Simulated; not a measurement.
CH$_{5}$AlBBrO. Total charge 0; spin multiplicity 1. The bonds changed during the relaxation, so this is another structure than the one it started from.

```xyz
10

B    -0.828   -0.680    0.377
C    -0.885    0.849    0.010
Br   -1.712   -1.468   -1.249
O     0.161    1.461   -0.314
Al    1.552    0.226   -0.153
H    -1.312   -1.023    1.415
H     0.390   -1.053    0.386
H    -1.817    1.426   -0.055
H     2.395    0.521    1.145
H     2.056   -0.258   -1.561
```

Question: List the harmonic frequencies (cm⁻¹, unscaled) at PBE0-D4/def2-TZVP. (Best estimate.)

Answer: Computed: 61, 106, 268, 306, 377, 481, 523, 569, 620, 653, 734, 742, 801, 967, 1020, 1054, 1364, 1391, 1601, 1962, 1988, 2122, 2611, 3064.

Question: Is this a minimum?

Answer: Yes, all 24 modes are real.

Question: Give the ideal-gas thermochemistry at 298.15 K and 1 bar (rigid rotor, harmonic oscillator; point group C1, symmetry number 1).

Answer: Zero-point energy 151.8 kJ/mol; H(298) − E = 172.4 kJ/mol; entropy 354.0 J/(mol·K), of which translation 171.4, rotation 117.9, vibration 64.7; G(298) − E = 66.8 kJ/mol. Modes under 100 cm⁻¹ are hindered rotations or soft bends, so the harmonic entropy is rough.

Wall-clock times of runs on this molecule (10 atoms): PBE0-D4/def2-TZVP relaxation, 58 s; PBE0-D4/def2-TZVP vibrational analysis, 3.5 min. They ran on 4 threads of Arm Neoverse V1. The hosts were shared with other jobs. The program was a development build.
